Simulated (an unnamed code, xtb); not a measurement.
**Two structures of CH8BNSi3**

Structure X: a singlet given by its coordinates. Structure Y: `B[Si]([SiH3])([SiH3])C#N`, a singlet. Both are isolated molecules in the gas phase, relaxed with PBE-D3(BJ)/def2-SVP; the shapes shown needn't be the lowest conformers.

X (Å):

```yaml
atoms:
  - { symbol: C, position_ang: [-0.2203, 1.7095, 0.8327] }
  - { symbol: B, position_ang: [0.5906, 3.0974, -1.2629] }
  - { symbol: N, position_ang: [0.1745, 2.4731, 0.0226] }
  - { symbol: Si, position_ang: [0.6813, 1.3694, -2.4423] }
  - { symbol: Si, position_ang: [-0.6448, -0.3881, -1.5285] }
  - { symbol: Si, position_ang: [-0.7359, -0.1073, 0.8449] }
  - { symbol: H, position_ang: [-0.2827, 3.8463, -1.6856] }
  - { symbol: H, position_ang: [1.7115, 3.5897, -1.2127] }
  - { symbol: H, position_ang: [2.0657, 0.7685, -2.5253] }
  - { symbol: H, position_ang: [0.1915, 1.5635, -3.8572] }
  - { symbol: H, position_ang: [-2.0836, -0.3607, -1.9782] }
  - { symbol: H, position_ang: [-0.0959, -1.7723, -1.7597] }
  - { symbol: H, position_ang: [-2.0719, -0.2092, 1.5216] }
  - { symbol: H, position_ang: [0.2953, -0.8350, 1.6597] }
```

Close contacts (Å): C1–N3 1.18, C1–Si6 1.89, B2–N3 1.49, B2–Si4 2.09, Si4–Si5 2.38, Si5–Si6 2.39, B2–H7 1.23, B2–H8 1.23, Si4–H9 1.51, Si4–H10 1.51, Si5–H11 1.51, Si5–H12 1.51, Si6–H13 1.50, Si6–H14 1.50.

Y (Å):

```
atom    x (Å)    y (Å)    z (Å)
   C   0.6425  -3.0697   0.6880
   B  -0.7103  -0.3827   1.9255
   N   1.0400  -4.1573   0.8890
  Si   0.0183  -1.3465   0.3438
  Si   1.8086  -0.1450  -0.6279
  Si  -1.6109  -1.5297  -1.3606
   H  -0.7502  -0.8705   3.0357
   H  -1.1292   0.7454   1.7497
   H   2.2967  -0.8951  -1.8357
   H   2.9332   0.0289   0.3536
   H   1.2848   1.2028  -1.0425
   H  -2.8059  -2.3032  -0.8788
   H  -0.9979  -2.2231  -2.5452
   H  -2.0299  -0.1373  -1.7460
```

Task: Estimate E(Y) − E(X) at the level CCSD(T)/def2-SVP + ΔMP2/def2-TZVPP.

Result: Calculated at CCSD(T)/def2-SVP + ΔMP2/def2-TZVPP: E(Y) − E(X) = +12.9 kcal/mol, so structure X lies lower.

The same difference at several levels:

| level | geometry | E(Y) − E(X) (kcal/mol) | departure from the last row (kcal/mol) | job, with rough time for the two |
| --- | --- | --- | --- | --- |
| PBE-D3(BJ)/def2-SVP | PBE-D3(BJ)/def2-SVP | +27.2 | +14.3 | optimisation, 61 s |
| HF/def2-SVP | PBE-D3(BJ)/def2-SVP | −4.3 | −17.3 | part of the CCSD(T) run |
| MP2/def2-SVP | PBE-D3(BJ)/def2-SVP | +16.0 | +3.1 | part of the CCSD(T) run |
| CCSD(T)/def2-SVP | PBE-D3(BJ)/def2-SVP | +13.3 | +0.4 | single point |
| CCSD(T)/def2-SVP + ΔMP2/def2-TZVPP | PBE-D3(BJ)/def2-SVP | +12.9 |  | single point, 44 s |

HF/def2-SVP puts the two in the other order. The largest departure from CCSD(T)/def2-SVP + ΔMP2/def2-TZVPP is that of HF/def2-SVP, 17.3 kcal/mol. Levels run at GFN2-xTB geometries aren't shown. The last row adds to CCSD(T) the change of the MP2 difference between the two basis sets, here −0.4 kcal/mol.

With thermal terms from frequencies at re-optimised GFN2-xTB minima (ideal gas, soft modes damped towards free rotors, one conformer each, 298.15 K, 1 atm): the zero-point term adds −1.8 kcal/mol; ΔH is +12.7 and ΔG +8.2 kcal/mol.

The correlated steps freeze 18 core orbitals. Codes used: unnamed code, xtb 6.7.1; the last row on 2 threads of Intel(R) Xeon(R) 6975P-C (Granite Rapids) on a shared host.

Wall time of the runs with 14 atoms in the input: unnamed code (10 runs), 0.2 to 43 s each. They ran on 2 threads of Intel Xeon 6975P-C (Granite Rapids). The machines were shared with other jobs. The unnamed code was a development build.
